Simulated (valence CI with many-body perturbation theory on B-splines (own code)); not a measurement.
**Which ion has this spectrum?**

A relativistic CI+MBPT calculation for an atom or ion with 14 electrons gives these levels (eV):

```
J  Parity       E     g
0    even     0.0      
1    even   731.7  1.48
2    even   742.5  1.15
2     odd   949.1  1.50
1     odd   979.8  1.05
2     odd   997.9  0.75
1     odd  1055.3  0.89
2     odd  1185.2  1.28
3     odd  1187.5  1.10
1    even  1220.9  0.45
2    even  1230.1  1.10
3    even  1402.5  1.33
2    even  1419.6  1.03
2    even  1483.3  1.31
```

The energies are calculated, and their last digits are not significant.

(1) Which is it?
A. Po70+
B. Fr73+
C. At71+
D. Rn72+

## Answers

(1) D. Rn72+, ground level (3s^2 3p1/2^2) J=0.

The calculation behind this took 3.4 min of wall time on one thread of Arm Neoverse V1. The host was shared with other jobs, which can slow a run.
